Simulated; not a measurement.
Species: the neptunium ion Np+. Configuration: [Rn] 5f4 6d1 7s1.

Method: Dirac Kohn-Sham, exchange-only PBE, spin-unpolarised, spherical densities, point nucleus; open shells fill j = l - 1/2 first; computed with a radial shooting solver on a logarithmic mesh with Libxc functionals.

Energy parts (eV):
| part | energy |
|---|---|
| total | -785688.28 |
| kinetic | 970454.27 |
| electron-nucleus | -2034879.92 |
| Hartree | 291865.63 |
| exchange | -13128.26 |

Orbitals (lengths in bohr, moments of r in powers of bohr; <r^-3> diverges for s and p1/2):
orbital  occ.  eigenvalue (eV)      <r>  <r^-3>
1s1/2       2        -118945.1  0.01342       -
2s1/2       2        -22308.72  0.05554       -
2p1/2       2        -21512.41  0.04493       -
2p3/2       4        -17470.09  0.05531   36750
3s1/2       2        -5654.828   0.1447       -
3p1/2       2        -5294.322   0.1359       -
3p3/2       4        -4360.203   0.1546    9158
3d3/2       4        -3794.554   0.1332    1632
3d5/2       6        -3606.299   0.1387    1248
4s1/2       2        -1453.988   0.3143       -
4p1/2       2        -1291.334   0.3126       -
4p3/2       4        -1046.452   0.3494    2429
4d3/2       4        -788.9950   0.3457   406.9
4d5/2       6        -744.1446   0.3566   302.7
4f5/2       6        -405.6114   0.3449   75.19
4f7/2       8        -393.8145   0.3503   70.27
5s1/2       2        -328.7481   0.6533       -
5p1/2       2        -265.1852   0.6791       -
5p3/2       4        -206.4544   0.7584   580.3
5d3/2       4        -113.7391   0.8471   80.63
5d5/2       6        -105.0147   0.8752   59.09
5f5/2       4          -9.3432    1.400   6.443
5f7/2       0          -8.3922    1.449   5.812
6s1/2       2         -54.4305    1.442       -
6p1/2       2         -36.0319    1.613       -
6p3/2       4         -26.5054    1.858   89.48
6d3/2       1          -7.3399    2.936   5.497
6d5/2       0          -6.7694    3.105   3.764
7s1/2       1          -8.7860    3.800       -

The highest occupied level is 6d3/2 at -7.340 eV. The configuration is held as typed, so some empty levels lie below it. For comparison, the ionisation energy in NIST's Atomic Spectra Database is 11.5 eV (semi-empirical). In exact Kohn-Sham theory the highest level is minus the ionisation energy, but local and semilocal functionals leave it too shallow, through self-interaction and a potential that decays too fast; potentials with the right tail come closer. Summed over all electrons, <r^2> = 80.13 bohr^2, which gives a Langevin (diamagnetic) susceptibility term of -63.5 x 10^-6 cm^3/mol.

Beside tabulated values, note that spin-unpolarised runs miss the spin-polarisation part of the exchange energy of open shells.

The run behind this took 0.23 s of wall time on one thread (processor not recorded).
